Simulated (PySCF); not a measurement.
These compounds are isomers of formula C$_{7}$H$_{11}$NOSi.

A. `C=C(C#C[SiH2]C)NC(C)=O`
B. `CCC1=CC(NC=O)=C[SiH2]1`
C. `C=Cc1cnc(CC[SiH3])o1`
D. SMILES C=C[C@@]1(C#N)CC[SiH2]OC1

Spectrum 1. ¹³C{¹H} NMR (computed): δ 169.4 (C), 157.7 (C), 134.6 (CH), 129.9 (CH), 120.4 (CH2), 30.2 (CH2), 8.4 (CH2).

Spectrum 2. ¹³C{¹H} NMR (computed): δ 163.0 (C), 160.2 (C), 158.6 (CH), 143.1 (CH), 97.1 (CH), 31.8 (CH2), 13.7 (CH3).

Spectrum 3. ¹³C{¹H} NMR (computed): δ 143.5 (CH), 128.5 (CH2), 125.9 (C), 69.2 (CH2), 38.7 (C), 34.8 (CH2), 8.0 (CH2).

Spectrum 4. ¹³C{¹H} NMR (computed): δ 169.6 (C), 129.3 (C), 116.5 (CH2), 112.4 (C), 93.7 (C), 26.6 (CH3), -5.1 (CH3).

- shieldings: GIAO PBE0/pcSseg-1
- GFN2-xTB geometry
- code: PySCF 2.14.0 with density-fitted response routines
- rapidly exchanging positions averaged, one conformer, relativity neglected, gas phase

δ = σ(ref) − σ, references computed at the same level: TMS for ¹³C. Acid and N–H amide carbonyl carbons lie up to 10 ppm further downfield in solution (hydrogen bonding). Shifts are as computed. Against solution values, carbons near 30 ppm lie about +3 ppm off and those near 130 ppm about +5 ppm. Of 1211 compounds with measured shifts, 218 miss one by over three times the rms of a fit or turn the order of signals round; such compounds aren't used in these exercises.

**Question.** Which spectrum belongs to which compound?

**Answer.** 1–C, 2–B, 3–D, 4–A.

- Spectrum 1 (C): 7 ¹³C signals; δC 129.9 is an alkene CH; δC 120.4 is a terminal =CH2 carbon.
- Spectrum 2 (B): 7 ¹³C signals; δC 163.0 is a fully substituted alkene carbon; δC 160.2 is an alkene carbon bearing nitrogen.
- Spectrum 3 (D): 7 ¹³C signals; δC 143.5 is an alkene CH; δC 128.5 is a terminal =CH2 carbon.
- Spectrum 4 (A): 7 ¹³C signals; δC 169.6 is an amide carbonyl carbon; δC 129.3 is an alkene carbon bearing nitrogen.

Run times: 4 timed runs behind this (PBE0/pcSseg-1 NMR shielding; inputs of 21 atoms) took 40 s to 4 min of wall time each, on one thread of various Arm Neoverse and Intel Xeon processors. The hosts were shared, so the times are rough.
